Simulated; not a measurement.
Consider the redistribution: `[F][Ge][Cl]` + `C[CH](C)[InH2]` → `C[CH](C)[Ge][F]` + `[Cl][InH2]`.

Isolated molecules relaxed with PBE0-D4/def2-TZVP; ΔE leaves out vibrations. CBS: MP2 limit from def2 TZ/QZ plus the TZ coupled-cluster correction, frozen cores. DFT in def2-TZVPP. B3LYP here is the variant with VWN-RPA as its local correlation; programs differ in this. HSE06 is defined as in plane-wave codes. Elements past krypton have def2 core potentials. For Ge, In outer-core shells are correlated without core-valence functions, which leaves a few kJ/mol of doubt a bond. Scalar relativity is left out up to krypton. Each species was taken in one conformer, which may not be the lowest.

`[F][Ge][Cl]`:

```xyz
3

F    -0.388   -0.451   -1.334
Ge    0.112    0.820   -0.243
Cl    0.276   -0.370    1.576
```

`C[CH](C)[InH2]`:

Cartesian coordinates in Å:
```
C 1.170 -0.892 -0.207
C 0.096 0.161 -0.442
C 0.312 1.373 0.457
In -1.891 -0.675 -0.113
H 2.173 -0.468 -0.351
H 1.136 -1.284 0.815
H 1.082 -1.743 -0.889
H 0.137 0.485 -1.486
H 0.232 1.111 1.517
H -0.403 2.177 0.261
H 1.316 1.794 0.310
H -3.139 -0.664 -1.314
H -2.222 -1.374 1.442
```

`C[CH](C)[Ge][F]`:

Cartesian coordinates in Å:
```
C -1.220 -0.454 -0.291
C 0.288 -0.533 -0.080
C 0.759 0.420 1.014
Ge 1.237 -0.115 -1.793
F 0.596 1.528 -1.934
H -1.518 0.552 -0.597
H -1.757 -0.692 0.634
H -1.574 -1.154 -1.055
H 0.565 -1.561 0.189
H 0.262 0.198 1.965
H 1.837 0.354 1.194
H 0.527 1.456 0.754
```

`[Cl][InH2]`:

Cartesian coordinates in Å:
```
Cl -0.175 -1.508 -1.427
In 0.022 0.188 0.178
H -0.425 -0.336 1.738
H 0.578 1.655 -0.489
```

```tsv
level	ΔE (kcal/mol)	difference from CCSD(T)/CBS
B97M-V	-3.8	0.3
B3LYP-D4	-2.9	1.2
r2SCAN0-D4	-4.5	-0.4
PBE-QIDH	-4.4	-0.3
PBE	-1.3	2.8
BLYP	-0.9	3.2
HSE06	-3.2	0.9
RPA@PBE/def2-TZVPP	-3.5	0.6
CCSD/def2-SVP	-6.3	-2.2
MP2/CBS(def2)	-3.2	0.9
CCSD(T)/CBS	-4.1	0
```

Largest T1 diagnostic among the species: 0.014.

In def2-TZVPP, CCSD(T) changes the Hartree–Fock value by +3.7 kcal/mol (the triples alone add +0.7 kcal/mol) and MP2 changes it by +4.6 kcal/mol. At CCSD(T), def2-SVP lies −1.6 kcal/mol from the extrapolated value and def2-TZVPP −0.1 kcal/mol.

CCSD(T)/CBS has its own doubt, a few kJ/mol and more with outer-core shells, so smaller differences from it don't rank the levels.

Wall times of runs on species here (3 to 13 atoms): PBE0-D4/def2-TZVPP single point (4 runs), 0.8 to 7 s each; B3LYP-D4/def2-TZVPP single point (4 runs), 1.1 to 13 s each; B97M-V/def2-TZVPP single point (4 runs), 2.2 to 18 s each; CCSD(T)/def2-SVP single point (4 runs), 0.4 to 16 s each; PBE0-D4/def2-TZVP relaxation (4 runs), 4 to 79 s each; PBE0-D4/def2-TZVP vibrational analysis (4 runs), 5.5 s to 10 min each. They ran on 2 to 4 threads of Arm Neoverse V1 or Intel Xeon Platinum 8488C (where recorded). Some hosts were shared with other jobs. The program was a development build.
